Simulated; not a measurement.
Results of a calculation; reference values are marked as such.
All-electron atom: In2+ in [Kr] 4d10 5s1 (the NIST ground configuration).

Level of theory: scalar-relativistic Kohn-Sham, MS2 meta-GGA, spin-unpolarised, spherical densities, finite nucleus; meta-GGA in the generalised Kohn-Sham scheme; Fermi nuclear charge, rms radius 4.6156 fm (a radial shooting solver on a logarithmic mesh with Libxc functionals).

Energy parts (eV):
part                       energy
total                 -160016.761
kinetic                166787.415
electron-nucleus      -386069.553
Hartree                 63588.077
exchange-correlation    -4322.700

Orbitals (lengths in bohr, moments of r in powers of bohr; <r^-3> diverges for s and p1/2; r(max) is where P^2 peaks):
| orbital | occ. | eigenvalue (eV) | r(max) | <r^-3> | <1/r> |
|---|---|---|---|---|---|
| 1s | 2 | -27802.09 | 0.01921 | - | 51.87 |
| 2s | 2 | -4184.867 | 0.1084 | - | 11.83 |
| 2p | 6 | -3753.057 | 0.08699 | 4370 | 11.38 |
| 3s | 2 | -813.5761 | 0.3148 | - | 4.192 |
| 3p | 6 | -671.0848 | 0.3086 | 799.8 | 3.985 |
| 3d | 10 | -451.7142 | 0.2587 | 109.7 | 3.751 |
| 4s | 2 | -140.1302 | 0.7717 | - | 1.621 |
| 4p | 6 | -97.7033 | 0.8181 | 136.8 | 1.469 |
| 4d | 10 | -36.6781 | 0.9287 | 12.46 | 1.148 |
| 5s | 1 | -23.3605 | 2.056 | - | 0.5406 |

The highest occupied level is 5s at -23.360 eV. Summed over all electrons, <r^2> = 32.31 bohr^2, which gives a Langevin (diamagnetic) susceptibility term of -25.6 x 10^-6 cm^3/mol. For comparison, the ionisation energy in NIST's Atomic Spectra Database is 28.044 eV (measured). In exact Kohn-Sham theory the highest level is minus the ionisation energy, but local and semilocal functionals leave it too shallow, through self-interaction and a potential that decays too fast; potentials with the right tail come closer. The electron density at the nucleus is 1.795e+05 e/bohr^3 (large components only).

Beside tabulated values, note that spin-unpolarised runs miss the spin-polarisation part of the exchange energy of open shells.

Cost: the run behind this took 0.09 s on one thread (processor not recorded).
